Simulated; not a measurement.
`C=C(S)[SiH2][SiH3]` + `[NH2][SnH2][OH]` → `[OH][SnH2][NH][SiH3]` + `C=C([SiH3])S`  (cleavage of the Si–Si bond)

Program: an electronic-structure code. Geometries: PBE0-D4/def2-TZVP. ΔE: electronic, gas phase. CBS: MP2 limit from def2 TZ/QZ plus the TZ coupled-cluster correction, frozen cores. DFT in def2-TZVPP. B3LYP here is the variant with VWN-RPA as its local correlation; programs differ in this. def2 core potentials past Kr. For Sn outer-core shells are correlated without core-valence functions, which leaves a few kJ/mol of doubt a bond. Each species was taken in one conformer, which may not be the lowest.

| level | ΔE (eV) |
| --- | --- |
| B3LYP-D4 | -0.61 |
| PBE | -0.42 |

Q: What does CCSD(T)/CBS give? (Estimate.)

A: Computed: -0.65 eV. The listed levels differ from it by 0.04, 0.23 eV.

Largest T1 diagnostic among the species: 0.013.

In def2-TZVPP, CCSD(T) changes the Hartree–Fock value by +0.18 eV (the triples alone add +0.02 eV) and MP2 changes it by +0.11 eV. From PBE to PBE0 (25 % exact exchange), in def2-TZVPP and without D4, ΔE moves by −0.07 eV.

CCSD(T)/CBS has its own doubt, a few kJ/mol and more with outer-core shells, so smaller differences from it don't rank the levels.

Wall times of runs on species here (8 to 13 atoms): PBE0-D4/def2-TZVPP single point (4 runs), 2.4 to 5.5 s each; CCSD(T)/def2-TZVPP single point (4 runs), 75 s to 4.7 min each. They ran on 2 to 4 threads of Arm Neoverse V1 or Arm Neoverse V2. The hosts were shared, so the times are rough. The program was a development build.
